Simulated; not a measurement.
Species: hydrogen fluoride with 1 H2O, sum formula H$_{3}$OF, charge 0, multiplicity 1. 
Coordinates optimised at B3LYP-D3(BJ)/def2-TZVP:
SMILES: F.O
```xyz
5

F      0.4907     0.3324    -1.2712
H      0.0969     0.1289    -0.4371
O     -0.5016    -0.2696     1.0929
H     -0.3958    -1.1993     1.3235
H     -0.1045     0.2356     1.8112
```
Charge 0, spin multiplicity 1.

Quantity: atomisation energy (electronic, to ground-state atoms), in kcal/mol. Correlated levels leave the core frozen unless marked. UHF or UKS for open shells. No spin-orbit coupling. No relativistic terms. The coupled-cluster limit lacks core correlation, which all-electron functionals hold. CBS(X,Y): correlation extrapolated as X^-3; Hartree-Fock from the larger set.

```
level                            program  atomisation energy (kcal/mol)
------------------------  --------------  -----------------------------
HF/def2-QZVPP                    unnamed                          258.9
r2SCAN-D3(BJ)/def2-TZVPD  unnamed + dftd3                          375.3
B2GP-PLYP-D4/def2-TZVPD  unnamed + dftd4                          372.3
MP2/def2-TZVPPD                  unnamed                          383.4
RI-MP2/aug-cc-pVTZ               unnamed                          384.8
```

Task: What does CCSD(T)/CBS(def2-TZVPPD,def2-QZVPPD) give?

Result: 383.6 kcal/mol
